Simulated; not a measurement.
Values are calculated unless marked as measured or tabulated.
Ionisation ladder of bromine, from Br I to Br XII. Each ion is in the ground configuration listed by NIST, and IE = E(next ion) - E(this ion). Code: a radial shooting solver on a logarithmic mesh with Libxc functionals. Model: scalar-relativistic Kohn-Sham, BLYP, spin-unpolarised, spherical densities, finite nucleus; Fermi nuclear charge, rms radius 4.1629 fm.

| species | configuration | IE, Delta-SCF (eV) | -e(HOMO) (eV) | HOMO | IE, NIST (eV) | kind | error (eV) |
|---|---|---|---|---|---|---|---|
| Br I | [Ar] 3d10 4s2 4p5 | 12.400 | 7.709 | 4p | 11.814 | exp. | +0.586 |
| Br II | [Ar] 3d10 4s2 4p4 | 22.617 | 17.318 | 4p | 21.591 | exp. | +1.026 |
| Br III | [Ar] 3d10 4s2 4p3 | 33.879 | 28.097 | 4p | 34.87 | exp. | -0.992 |
| Br IV | [Ar] 3d10 4s2 4p2 | 45.999 | 39.815 | 4p | 47.78 | exp. | -1.783 |
| Br V | [Ar] 3d10 4s2 4p1 | 58.840 | 52.318 | 4p | 59.60 | exp. | -0.755 |
| Br VI | [Ar] 3d10 4s2 | 88.728 | 81.200 | 4s | 87.39 | exp. | +1.338 |
| Br VII | [Ar] 3d10 4s1 | 104.17 | 96.355 | 4s | 103.0 | semi-emp. | +1.1 |
| Br VIII | [Ar] 3d10 | 192.91 | 175.80 | 3d | 192.6 | exp. | +0.3 |
| Br IX | [Ar] 3d9 | 228.49 | 210.41 | 3d | 224 | theory | +4.5 |
| Br X | [Ar] 3d8 | 265.96 | 246.96 | 3d | 261 | theory | +5.0 |
| Br XI | [Ar] 3d7 | 305.26 | 285.36 | 3d | 301 | theory | +4.3 |
| Br XII | [Ar] 3d6 | 346.32 | 325.55 | 3d | 338 | theory | +8.3 |

Reference values: NIST Atomic Spectra Database (exp. = measured, semi-emp. = semi-empirical, theory = theoretical value adopted there). Errors are taken from the NIST values before rounding. The ionisation energy per charge of the ion left behind rises most, in proportion, at Br VIII ([Ar] 3d10), from 14.882 to 24.114 eV. Against the entries that are not theoretical the mean signed error is +0.6 % and the largest +5.0 %. Spin polarisation and multiplet splitting are left out, so open shells lie too high by an amount that depends on their filling.

Beside tabulated values, note that spin-unpolarised runs miss the spin-polarisation part of the exchange energy of open shells.

Timing: 13 timed runs behind this took 0.1 to 5.3 s of wall time each (median 0.12 s), on one thread (processor not recorded).
